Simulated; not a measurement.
```yaml
crystal:
  periodic: [false, false, false]
  atoms:
    - {symbol: Zr, position_ang: [1.057270, 0.069042, 1.124054]}
    - {symbol: F, position_ang: [0.818349, -0.017290, 3.089556]}
    - {symbol: F, position_ang: [2.922853, 0.251379, 0.974052]}
    - {symbol: O, position_ang: [-1.140875, -0.012319, 0.909329]}
    - {symbol: C, position_ang: [-2.097901, 0.877429, 0.677846]}
    - {symbol: C, position_ang: [-1.637577, 2.363247, 0.547917]}
    - {symbol: C, position_ang: [-0.464695, 2.777805, 0.803520]}
    - {symbol: O, position_ang: [0.626870, 2.061074, 0.890604]}
    - {symbol: H, position_ang: [-3.168282, 0.542136, 0.644867]}
    - {symbol: H, position_ang: [-2.331699, 2.987498, 0.263093]}
    - {symbol: H, position_ang: [-0.200012, 3.917407, 0.632880]}
    - {symbol: O, position_ang: [1.031124, -2.089357, 0.859551]}
    - {symbol: C, position_ang: [0.721788, -2.800478, -0.410979]}
    - {symbol: C, position_ang: [0.590748, -2.378466, -1.524695]}
    - {symbol: C, position_ang: [0.617794, -0.955264, -2.023846]}
    - {symbol: O, position_ang: [0.650123, 0.086635, -1.146301]}
    - {symbol: H, position_ang: [0.676956, -4.087168, -0.027544]}
    - {symbol: H, position_ang: [0.386633, -2.959748, -2.306329]}
    - {symbol: H, position_ang: [0.546208, -0.764205, -2.944743]}
basis:
  gaussian: {orbitals: def2-SVPD}
total_charge: 1
magnetization: {spin_polarized: true, initial_magnetization: 1}
hamiltonian: {xc: {name: SVWN5}}
scf: {omitted_lower_state_checks: [starts]}
output: {forces: true}
```

```sh
$ dft run in.yaml --threads 2 --pin off --events-out ev --progress --plain --max-ram 32768MiB --backend cuda --devices 0, --max-vram 18GiB
```

It prints (some lines left out):

```
Functional definition: SVWN5
2786 factors; their error is unknown
mean field evaluation 1: about -21015.2048 eV, gradient 9.4e1 eV
mean field evaluation 2: about -20644.0093 eV, gradient 2.9e2 eV
mean field evaluation 4: about -20989.3270 eV, gradient 8.4e1 eV
mean field evaluation 8: about -21050.6437 eV, gradient 1.1e-1 eV
mean field evaluation 16: about -21050.5038 eV, gradient 2.4e-5 eV
mean field -21050.50378313 eV, -773.5917454859 hartree, gradient 1.1e-5 eV, S^2 0.753249; 0 other end points of the search recorded, 0 dependent functions left out
reference -21050.50386094 eV, -773.5917483454 hartree; 52, 51 occupied and 288, 289 virtual orbitals, 2786 factors
Total energy: -21050.50386094 eV, -773.5917483454 hartree
Atom 0 at     1.057270     0.069042     1.124054 Å, force     0.205158    -1.355830     2.250012 eV/Å
Atom 1 at     0.818349    -0.017290     3.089556 Å, force     0.084603     0.090372    -2.112422 eV/Å
Atom 2 at     2.922853     0.251379     0.974052 Å, force     0.064796     0.095558    -0.246852 eV/Å
Atom 3 at    -1.140875    -0.012319     0.909329 Å, force    -3.838249     2.979123    -1.016915 eV/Å
Atom 4 at    -2.097901     0.877429     0.677846 Å, force     5.117879     0.157245     1.061249 eV/Å
Atom 5 at    -1.637577     2.363247     0.547917 Å, force    -4.084242    -8.933710     0.841808 eV/Å
Atom 6 at    -0.464695     2.777805     0.803520 Å, force     8.481551     2.895602    -0.641643 eV/Å
Atom 7 at     0.626870     2.061074     0.890604 Å, force    -1.386943     0.722813     0.489359 eV/Å
Atom 8 at    -3.168282     0.542136     0.644867 Å, force     0.359449     0.162752    -0.169712 eV/Å
Atom 9 at    -2.331699     2.987498     0.263093 Å, force    -4.417161     3.900861    -1.631020 eV/Å
Atom 10 at    -0.200012     3.917407     0.632880 Å, force    -0.591782    -1.426948     0.862718 eV/Å
Atom 11 at     1.031124    -2.089357     0.859551 Å, force    -1.306990    -1.210090    -5.217219 eV/Å
Atom 12 at     0.721788    -2.800478    -0.410979 Å, force     2.541197    -5.630293    18.079944 eV/Å
Atom 13 at     0.590748    -2.378466    -1.524695 Å, force    -0.628764     9.585714    -9.822848 eV/Å
Atom 14 at     0.617794    -0.955264    -2.023846 Å, force     0.721666     0.234529    14.038782 eV/Å
Atom 15 at     0.650123     0.086635    -1.146301 Å, force     0.089466    -4.482781    -3.282916 eV/Å
Atom 16 at     0.676956    -4.087168    -0.027544 Å, force     0.107472     3.623556    -1.314079 eV/Å
Atom 17 at     0.386633    -2.959748    -2.306329 Å, force    -0.887618    -3.305414    -3.606048 eV/Å
Atom 18 at     0.546208    -0.764205    -2.944743 Å, force    -0.631488     1.896940    -8.562199 eV/Å
Dipole moment:    -1.538434    -0.047028    -1.617646 e Å
Checks for a lower state left out: starts
```

Run time 6.5 s (2 threads of AMD EPYC 7R13 on a shared host and a share (18 GiB) of an NVIDIA H100 80GB HBM3), peak host memory 0.98 GiB.

In the def2 sets Zr takes a core potential; there is no spin–orbit coupling.

The dipole of an ion depends on the origin.
